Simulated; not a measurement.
Reactions of C$_{3}$H$_{7}$FSi (`CC1C[SiH]1F`).

Computed with an electronic-structure code on PBE0-D4/def2-TZVP structures; ΔE is electronic, products minus reactants. CCSD(T)/CBS is the MP2 limit (def2-TZVPP, def2-QZVPP) plus CCSD(T) − MP2 in def2-TZVPP, frozen cores. This one scheme is used for every species, atoms too. DFT in def2-TZVPP. No spin–orbit coupling; open shells (•) take unrestricted orbitals. Spin–orbit coupling would lower the free atoms: a little for C, F, Si. Elements past krypton have def2 core potentials. Bonds to Sn are less sure, by a few kJ/mol each and by 10 to 20 or more in all where they break to atoms, as the def2 sets lack core-valence functions. Each species was taken in one conformer, which may not be the lowest.

| reaction | CCSD(T)/CBS(def2) (kcal/mol) |
| --- | --- |
| `C[C@@H]1C[Si@@H]1F` + H₂ → `F[SiH]1CC1` + CH₄ | ? |
| `C[C@@H]1C[Si@@H]1F` → `F[SiH]1CC1` + `[CH2]` (triplet) | 104.0 |
| `C[C@@H]1C[Si@@H]1F` + `[CH3][SnH]([OH])[SH]` → `C[O][SnH]([CH3])[SH]` + `F[SiH]1CC1` | ? |
| `C[C@@H]1C[Si@@H]1F` + HCl → `C[C@H]1C[Si@H]1Cl` + H–F | 6.3 |
| `C[C@@H]1C[Si@@H]1F` → 3 C• + F• + 7 H• + Si• | ? |
| `C[C@@H]1C[Si@@H]1F` + H–F → `F[C@H]1C[Si@@H]1F` + CH₄ | 14.5 |
| `C[C@@H]1C[Si@@H]1F` + `C=[C]([AlH2])S` → `C=[C]([AlH2])SC` + `F[SiH]1CC1` | 1.8 |
| `C[C@@H]1C[Si@@H]1F` → `FC/C=C/[SiH3]` | 38.8 |
| `C[C@@H]1C[Si@@H]1F` → `C=C(C)[SiH2]F` | -13.4 |
| `C[C@@H]1C[Si@@H]1F` + H₂ → `CC1C[SiH2]1` + H–F | 23.9 |

Q: Fill in the missing values. (Estimate.)

A: The calculation gave: `C[C@@H]1C[Si@@H]1F` + H₂ → `F[SiH]1CC1` + CH₄: -16.2 kcal/mol; `C[C@@H]1C[Si@@H]1F` + `[CH3][SnH]([OH])[SH]` → `C[O][SnH]([CH3])[SH]` + `F[SiH]1CC1`: +13.9 kcal/mol; `C[C@@H]1C[Si@@H]1F` → 3 C• + F• + 7 H• + Si•: +1116.1 kcal/mol.

Largest T1 diagnostic: 0.013, for `C[O][SnH]([CH3])[SH]`.

Wall times of runs on species here (2 to 12 atoms): CCSD(T)/def2-QZVPP single point (5 runs), 0.15 to 5.5 s each on 2 threads; PBE0-D4/def2-TZVP vibrational analysis (13 runs), 0.15 s to 4.6 min each on 2 to 4 threads. They ran on various AMD EPYC, Arm Neoverse and Intel Xeon processors (where recorded). Some hosts were shared, and the program was a development build.
